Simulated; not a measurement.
Reaction (formal exchange of groups at the Si–C bond): `C=C(F)[SiH](O)F` + `C[Te]C(F)(F)F` → `C[Te][SiH](O)F` + `C=C(F)C(F)(F)F`

Computed with an electronic-structure code on PBE0-D4/def2-TZVP structures; ΔE is electronic, products minus reactants. CCSD(T)/CBS is the MP2 limit (def2-TZVPP, def2-QZVPP) plus CCSD(T) − MP2 in def2-TZVPP, frozen cores. DFT in def2-TZVPP. B3LYP here is the variant with VWN-RPA as its local correlation; programs differ in this. Elements past krypton have def2 core potentials. For Te outer-core shells are correlated without core-valence functions, which leaves a few kJ/mol of doubt a bond. Each species was taken in one conformer, which may not be the lowest.

```json
{"level": "r2SCAN-D4", "ΔE (kcal/mol)": "-18.2", "difference from CCSD(T)/CBS": "-0.3"}
{"level": "B3LYP-D4", "ΔE (kcal/mol)": "-16.3", "difference from CCSD(T)/CBS": "1.6"}
{"level": "ωB97X-V", "ΔE (kcal/mol)": "-17.6", "difference from CCSD(T)/CBS": "0.3"}
{"level": "ωB97M-V", "ΔE (kcal/mol)": "-17.3", "difference from CCSD(T)/CBS": "0.6"}
{"level": "B2PLYP", "ΔE (kcal/mol)": "-17.2", "difference from CCSD(T)/CBS": "0.7"}
{"level": "PBE0", "ΔE (kcal/mol)": "-19.3", "difference from CCSD(T)/CBS": "-1.4"}
{"level": "HF/def2-TZVPP", "ΔE (kcal/mol)": "-20.7", "difference from CCSD(T)/CBS": "-2.8"}
{"level": "CCSD/def2-TZVPP", "ΔE (kcal/mol)": "-18.6", "difference from CCSD(T)/CBS": "-0.7"}
{"level": "HF/def2-QZVPP", "ΔE (kcal/mol)": "-20.6", "difference from CCSD(T)/CBS": "-2.7"}
{"level": "SCS-MP2/def2-QZVPP", "ΔE (kcal/mol)": "-18.0", "difference from CCSD(T)/CBS": "-0.1"}
{"level": "CCSD(T)/CBS", "ΔE (kcal/mol)": "-17.9", "difference from CCSD(T)/CBS": "0"}
```

Largest T1 diagnostic among the species: 0.012.

From PBE to PBE0 (25 % exact exchange), in def2-TZVPP and without D4, ΔE moves by −2.3 kcal/mol. In def2-TZVPP, CCSD(T) changes the Hartree–Fock value by +2.6 kcal/mol (the triples alone add +0.4 kcal/mol) and MP2 changes it by +1.5 kcal/mol.

CCSD(T)/CBS has its own doubt, a few kJ/mol and more with outer-core shells, so smaller differences from it don't rank the levels.

Wall-clock times of runs on species here (9 to 10 atoms): PBE0-D4/def2-TZVPP single point (4 runs), 2.5 to 3.4 s each; r2SCAN-D4/def2-TZVPP single point (4 runs), 3.3 to 5.5 s each; B97M-V/def2-TZVPP single point (3 runs), 6 to 10 s each; wB97M-V/def2-TZVPP single point (4 runs), 8 to 13 s each; PBE0-D4/def2-TZVP relaxation (4 runs), 22 to 52 s each; CCSD(T)/def2-TZVPP single point (4 runs), 3.3 to 7.2 min each. They ran on 4 threads of Arm Neoverse V1 or Arm Neoverse V2 (where recorded). Some hosts were shared, so the times are rough. The program was a development build.
